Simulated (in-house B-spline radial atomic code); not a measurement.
Checks on a self-consistent run for Po³¹⁺, [Ar] 3d10 4s2 (4p1/2)2 (4p3/2)3 4d10 4f8. Computed with a radial B-spline atomic code at the basis-set limit: Dirac-Hartree-Fock, average of the jj configuration, Fermi nucleus of rms radius 5.5628 fm.

| orbital | q | ε (Eh) | <1/r> | <r²> | small-component weight |
| --- | --- | --- | --- | --- | --- |
| 1s1/2 | 2 | -3484.57842 | 105.132 | 0.000335587 | 0.10328 |
| 2s1/2 | 2 | -666.76306 | 26.1267 | 0.00501282 | 0.023958 |
| 2p1/2 | 2 | -641.43402 | 26.0358 | 0.0035241 | 0.024017 |
| 2p3/2 | 4 | -550.94404 | 20.5155 | 0.00469803 | 0.020987 |
| 3s1/2 | 2 | -193.65279 | 9.61034 | 0.0322056 | 0.0081568 |
| 3p1/2 | 2 | -182.29785 | 9.50857 | 0.0292445 | 0.0080902 |
| 3p3/2 | 4 | -161.54966 | 8.06334 | 0.0354351 | 0.0072179 |
| 3d3/2 | 4 | -143.30165 | 7.95132 | 0.0268826 | 0.007083 |
| 3d5/2 | 6 | -138.95431 | 7.63623 | 0.0285257 | 0.0068537 |
| 4s1/2 | 2 | -73.29765 | 4.21258 | 0.144944 | 0.0030079 |
| 4p1/2 | 2 | -68.38475 | 4.11728 | 0.144921 | 0.0029265 |
| 4p3/2 | 3 | -62.75076 | 3.66155 | 0.168145 | 0.0026658 |
| 4d3/2 | 4 | -54.49936 | 3.49484 | 0.166038 | 0.002476 |
| 4d5/2 | 6 | -53.29078 | 3.38889 | 0.173469 | 0.0023994 |
| 4f5/2 | 3.4286 | -43.29859 | 3.16687 | 0.156627 | 0.0021206 |
| 4f7/2 | 4.5714 | -42.98517 | 3.12943 | 0.159693 | 0.0020917 |

Electron-electron repulsion V_ee = 5781.8155 hartree.

Task: What total energy follows from the eigenvalues?

Result: The eigenvalues count the repulsion twice, so E = Σqε - V_ee = -15948.675 - 5781.816 = -21730.490 hartree; the run printed -21730.490.

Task: Does the Dirac virial theorem hold?

Result: For a point nucleus E = -2c²Σq·w, with w the small-component weight. Here Σq·w = 0.57828 and c = 137.0360, so the ratio E/(-2c²Σq·w) is 1.000527; the finite nucleus accounts for the departure from 1.

Task: What diamagnetic shielding (Lamb formula) and susceptibility (Langevin formula) do the radii give?

Result: σ = (α²/3)Σq<1/r> = 631.886/(3·137.036²) = 11216 ppm, and χ = -0.79199×10⁻⁶·Σq<r²> = -3.672×10⁻⁶ cm³/mol with Σq<r²> = 4.636 bohr². Both are non-relativistic formulas without the paramagnetism of open shells; for so heavy an element the full relativistic shielding is larger by tens of per cent.

The calculation behind this needed 0.71 s (wall time) on one thread (processor not recorded).
